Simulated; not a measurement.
Np75+, 18 electrons, occupied as [Ar] (the NIST ground configuration). Calculated with a radial shooting solver on a logarithmic mesh with Libxc functionals: Dirac Kohn-Sham, PBE, spin-unpolarised, spherical densities, point nucleus.

Normalised radial functions P(r) = r R(r) (large component), r in bohr:

r           1s1/2    2s1/2    3p3/2
0.0006681  2.2451   0.9291   0.0064
0.00092    2.7739   1.1418   0.0115
0.001267   3.3974   1.3874   0.0206
0.001759   4.1297   1.6662   0.0374
0.002422   4.9121   1.9463   0.0661
0.003336   5.7093   2.1984   0.1156
0.00463    6.4442   2.3623   0.2013
0.006377   6.9365   2.3331   0.3380
0.008781   7.0275   1.9908   0.5491
0.01209    6.5505   1.2075   0.8516
0.01679    5.4104  -0.1144   1.2455
0.02312    3.8253  -1.7793   1.6305
0.03184    2.1753  -3.3869   1.8166
0.0442     0.8934  -4.2832   1.4720
0.06086    0.2468  -3.9144   0.3510
0.08382    0.0386  -2.5353  -1.3497
0.1154     0.0028  -1.0700  -2.7197
0.1602     0.0001  -0.2458  -2.7131
0.2207     0.0000  -0.0270  -1.5145
0.3039     0.0000  -0.0010  -0.4312
0.4218     0.0000  0.0000  -0.0476

1s1/2: eigenvalue -125528 eV, 0 radial nodes, <r> = 0.0134 bohr, 90 % of the charge inside 0.0249 bohr. 2s1/2: eigenvalue -28712 eV, 1 radial node at r = 0.0164 bohr, <r> = 0.0551 bohr, 90 % of the charge inside 0.0872 bohr. 3p3/2: eigenvalue -9907.3 eV, 1 radial node at r = 0.0654 bohr, <r> = 0.143 bohr, 90 % of the charge inside 0.213 bohr.

Timing: the calculation behind this took 0.07 s (wall time) on one thread (processor not recorded).
